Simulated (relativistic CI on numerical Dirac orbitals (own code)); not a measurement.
Calculated at this level of theory: Dirac-Coulomb-Breit CI, KLI orbitals optimised for each configuration, model QED (radiative potential, 1s self-energy scaled to tabulated hydrogen-like ionisation energies), unscaled Slater integrals (own radial code, finite nucleus).

Configuration list (outside the closed core [Ar] 3d10): 4s²4p⁶4d⁷, 4s²4p⁶4d⁶4f, 4s²4p⁵4d⁸, 4s²4p⁵4d⁷4f, 4s4p⁶4d⁸, 4s4p⁶4d⁷4f, 4s²4p⁶4d⁶5s, 4s²4p⁶4d⁵4f5s, 4s²4p⁶4d⁶5p, 4s²4p⁵4d⁷5s, 4s²4p⁶4d⁶5f, 4p⁶4d⁸4f, 4s²4p⁶4d⁵5s5p, 4s²4p⁶4d⁶6s, 4s4p⁶4d⁷5s, 4p⁶4d⁹, 4p⁵4d¹⁰, 4p⁵4d⁹4f, 4s²4p⁶4d⁵5s², 4s²4p⁶4d⁴4f5s², 4s²4p⁵4d⁵4f5s², 4s4p⁶4d⁵4f5s², 4p⁶4d⁸5s, 4p⁵4d⁹5s, 4p⁵4d⁸4f5s, 4p⁶4d⁷5s², 4p⁶4d⁶4f5s², 4p⁵4d⁸5s², 4p⁵4d⁷4f5s². Double excitations out of closed p, d and f shells are left out; levels of such configurations are missing from the list, as are those of other unlisted configurations, and high levels can miss mixing partners.

At this charge energies of transitions that change n are usually good to better than 1 %, and those within a shell (Δn = 0) to a few per cent.

Outline of the computed level scheme of Fm LVIII. Lowest level of each configuration: 4s²4p⁶4d⁷ ⁴F9/2 at 0.000 eV; 4s²4p⁶4d⁶4f ⁴G°9/2 at 316.893 eV; 4s²4p⁵4d⁸ ²D°5/2 at 357.663 eV.

Some strong electric-dipole decays among the lowest 45 levels: 4s²4p⁵4d⁸ ⁴G°11/2 → 4s²4p⁶4d⁷ ⁴F9/2 (5.3e+11 s⁻¹); 4s²4p⁶4d⁶4f ²D°3/2 → 4s²4p⁶4d⁷ ²P3/2 (3.6e+11 s⁻¹); 4s²4p⁵4d⁸ ⁴G°11/2 → 4s²4p⁶4d⁷ ⁴F9/2 (1.6e+11 s⁻¹); 4s²4p⁶4d⁶4f ²F°5/2 → 4s²4p⁶4d⁷ ²D5/2 (1.3e+11 s⁻¹); 4s²4p⁶4d⁶4f ²D°3/2 → 4s²4p⁶4d⁷ ²D5/2 (7.9e+10 s⁻¹); 4s²4p⁶4d⁶4f ⁴F°9/2 → 4s²4p⁶4d⁷ ⁴F9/2 (3.4e+10 s⁻¹); 4s²4p⁵4d⁸ ²F°7/2 → 4s²4p⁶4d⁷ ²D5/2 (2.7e+10 s⁻¹); 4s²4p⁶4d⁶4f ⁴F°9/2 → 4s²4p⁶4d⁷ ⁴F9/2 (1.7e+10 s⁻¹).

LS names give the leading component of a level, which can be under half, so a name can repeat, a term be missing and a line seem to break the LS rules.

Timing: the run behind this took 20 s on one thread of Intel Xeon Platinum 8259CL (Skylake/Cascade Lake). The host was shared with other jobs.
